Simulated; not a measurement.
Input (BHLYP/def2-TZVPD):

Input:
```yaml
crystal:
  periodic: [false, false, false]
  atoms:
    - {symbol: Si, position_ang: [-0.05872725, -0.00724287, 0.33203254]}
    - {symbol: O, position_ang: [-0.80451231, 1.24763084, -0.42874358]}
    - {symbol: O, position_ang: [-0.60542083, -1.35098264, -0.42794507]}
    - {symbol: O, position_ang: [1.57349692, 0.03044867, 0.24881180]}
    - {symbol: H, position_ang: [-0.35253913, 0.00772890, 1.77202935]}
    - {symbol: H, position_ang: [-0.67042272, 2.13553562, -0.08857832]}
    - {symbol: H, position_ang: [-1.45365963, -1.29023132, -0.87461771]}
    - {symbol: H, position_ang: [1.99029259, -0.16840815, -0.59427406]}
basis:
  gaussian:
    orbitals: def2-TZVPD
hamiltonian:
  xc: {name: BHLYP}
output: {forces: true}
```

End of the output:

```
mean field evaluation 8: about -14088.4135 eV, gradient 3.3e-2 eV
mean field evaluation 16: about -14088.4135 eV, gradient 1.4e-5 eV
mean field -14088.41352658 eV, -517.7396476323 hartree, gradient 1.4e-5 eV, S^2 0.000000; 0 other end points of the search recorded, 0 dependent functions left out
the calculation of the forces begins
reference -14088.41371315 eV, -517.7396544885 hartree; 21, 21 occupied and 178, 178 virtual orbitals, 1138 factors
Total energy: -14088.41371315 eV, -517.7396544885 hartree
Atom 0 at    -0.058727    -0.007243     0.332033 Å, force     0.068849    -0.048177    -0.248298 eV/Å
Atom 1 at    -0.804512     1.247631    -0.428744 Å, force     0.352191     0.107119     0.452359 eV/Å
Atom 2 at    -0.605421    -1.350983    -0.427945 Å, force    -0.317865     0.494749    -0.019917 eV/Å
Atom 3 at     1.573497     0.030449     0.248812 Å, force    -0.301108    -0.118068    -0.528107 eV/Å
Atom 4 at    -0.352539     0.007729     1.772029 Å, force     0.013213     0.003164    -0.196587 eV/Å
Atom 5 at    -0.670423     2.135536    -0.088578 Å, force    -0.085636    -0.509515    -0.209344 eV/Å
Atom 6 at    -1.453660    -1.290231    -0.874618 Å, force     0.493213    -0.047904     0.252287 eV/Å
Atom 7 at     1.990293    -0.168408    -0.594274 Å, force    -0.222856     0.118631     0.497606 eV/Å
Dipole moment:    -0.129079     0.256343    -0.162929 e Å
```
